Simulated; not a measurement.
Fractional charge and spin in the 7s shell of meitnerium: the spin-up occupation runs from 0 to 1 and the spin-down occupation from 0 to 1; the fullest corner is Mt, [Rn] 5f14 6d(up 3.5, down 3.5) 7s(up 1, down 1). Calculated with a radial shooting solver on a logarithmic mesh with Libxc functionals: scalar-relativistic Kohn-Sham, r2SCAN, spin-polarised, spherical densities, finite nucleus; meta-GGA in the generalised Kohn-Sham scheme; Fermi nuclear charge, rms radius of each element as measured or else 0.836 A^(1/3) + 0.57 fm. Energy (eV) above the fullest corner. The planes named below are the two flat planes that join the four corners, with an edge along up + down = one added electron.

down \ up       0    0.25     0.5    0.75       1
0          31.646  25.965  20.742  15.971  11.645
0.25       25.965  20.833  16.149  11.908   8.105
0.5        20.742  16.149  11.996   8.278   4.989
0.75       15.971  11.908   8.278   5.075   2.290
1          11.645   8.105   4.989   2.290   0.000

Corners above the fullest one (they belong to Mt+ and the next ion): (up 1, down 0) 11.645 eV, (up 0, down 1) 11.645 eV, (up 0, down 0) 31.646 eV. With half an added electron in each spin the energy lies 0.351 eV from the planes, and with half an added electron in spin up alone -0.903 eV. The planes are only a guide here: the flat-plane condition holds for ground states with one frontier orbital, while this shell lies below other occupied shells, so the corners above the fullest one are inner-hole states and not the ground states of those ions.

Time and hardware: 15 timed runs behind this took 0.3 to 0.33 s of wall time each (median 0.32 s), on one thread (processor not recorded).
